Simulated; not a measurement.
Values are calculated unless marked as measured or tabulated.
N I, configuration [He] 2s1.75 2p3.25 (fractional occupations, a model configuration). Level of theory: scalar-relativistic Kohn-Sham, SCAN, spin-polarised, spherical densities, finite nucleus; open shells are filled with parallel spins first; meta-GGA in the generalised Kohn-Sham scheme; Fermi nuclear charge, rms radius 2.5582 fm (a radial shooting solver on a logarithmic mesh with Libxc functionals).

Unscreened Slater integrals over Kohn-Sham orbitals (hartree). They are taken over the spin-up orbitals.

F0(2p,2p): 0.66211
F2(2p,2p): 0.29649
F0(2p,2s): 0.68071
G1(2p,2s): 0.41571
F0(2p,1s): 0.95915
G1(2p,1s): 0.093632
F0(2s,2s): 0.70396
F0(2s,1s): 1.0009
G0(2s,1s): 0.072426
F0(1s,1s): 4.1045

Derived for the open shells (J is the average intra-shell exchange parameter used in DFT+U). 2p: J = F2/5 = 0.05930 hartree.

The calculation behind this took 0.37 s on one thread (processor not recorded).
